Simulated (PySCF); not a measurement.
# Telling isomers of C9H7N3 apart by NMR

Theoretical values (PySCF 2.14): GFN2-xTB structure, GIAO PBE0/pcSseg-1 shieldings. A single conformation, in vacuum, equivalent nuclei averaged, relativity neglected.

References, each an isolated molecule treated in the same way: TMS for 1H and 13C. Where no couplings were computed, multiplicities follow the n + 1 count of equivalent neighbours, and m marks all less simple cases (inequivalent or close neighbours, rings, F or P nearby). Shifts are as computed. Against solution values, carbons near 30 ppm lie about +3 ppm off and those near 130 ppm about +5 ppm. Of 1211 compounds with measured shifts, 218 miss one by over three times the rms of a fit or turn the order of signals round; such compounds aren't used in these exercises.

(1) Tabulate the signals of `c1ccc(-c2cnnnc2)cc1`, `c1ccc(-c2ncncn2)cc1`, `Cn1nc(C#N)c2ccccc21` and their relative energies.

(2) What is the quickest way to tell c1ccc(-c2cnnnc2)cc1 from c1ccc(-c2ncncn2)cc1?

(3) What is the quickest way to tell c1ccc(-c2ncncn2)cc1 from Cn1nc(C#N)c2ccccc21?

(4) What is the quickest way to tell c1ccc(-c2cnnnc2)cc1 from Cn1nc(C#N)c2ccccc21?

Results:

(1) 
| SMILES | carbon types | δC | δH | E rel. (kcal/mol) |
| --- | --- | --- | --- | --- |
| c1ccc(-c2cnnnc2)cc1 | 2×C 7×CH | 150.9, 139.3, 136.4, 135.8, 135.7, 133.8 | 9.41 (s, 2H), 7.94 (m, 2H), 7.94 (m, 2H), 7.91 (m, 1H) | 49.8 |
| c1ccc(-c2ncncn2)cc1 | 2×C 7×CH | 176.1, 173.0, 140.3, 139.5, 136.6, 134.1 | 9.44 (s, 2H), 9.43 (d, 2H), 7.90 (m, 1H), 7.86 (m, 2H) | 0.0 |
| Cn1nc(C#N)c2ccccc21 | 4×C 4×CH 1×CH3 | 144.2, 135.1, 131.9, 128.2, 126.6, 121.7, 118.9, 113.4, 37.7 | 8.34 (d, 1H), 7.82 (m, 1H), 7.73 (m, 1H), 7.68 (m, 1H), 4.31 (s, 3H) | 18.0 |

Energies are electronic energies at PBE0/pcSseg-1 on these geometries, without zero-point or thermal terms, each for the one conformer computed, which needn't be the lowest.

(2) Both give the same number of carbon signals, with the same numbers of each carbon type, so the positions decide. The first has an aromatic CH next to a ring nitrogen at 150.9 ppm, the second a substituted aromatic carbon next to a ring nitrogen (C) at 176.1 ppm.

(3) Count the carbon signals: 6 against 9. The first has an aromatic CH between two ring heteroatoms at 173.0 ppm, the second a methyl carbon bonded to N (CH3) at 37.7 ppm. Their most deshielded carbons lie at 176.1 and 144.2 ppm. In the proton spectra the most deshielded non-exchanging signals are 9.44 (s, 2H) and 8.34 (d, 1H).

(4) Count the carbon signals: 6 against 9. The first has an aromatic CH next to a ring nitrogen at 150.9 ppm, the second a methyl carbon bonded to N (CH3) at 37.7 ppm. Their most deshielded carbons lie at 150.9 and 144.2 ppm. In the proton spectra the most deshielded non-exchanging signals are 9.41 (s, 2H) and 8.34 (d, 1H).

Time and hardware: 3 timed runs behind this (PBE0/pcSseg-1 NMR shielding; inputs of 19 atoms) took 37 to 96 s of wall time each, on one thread (processor not recorded).
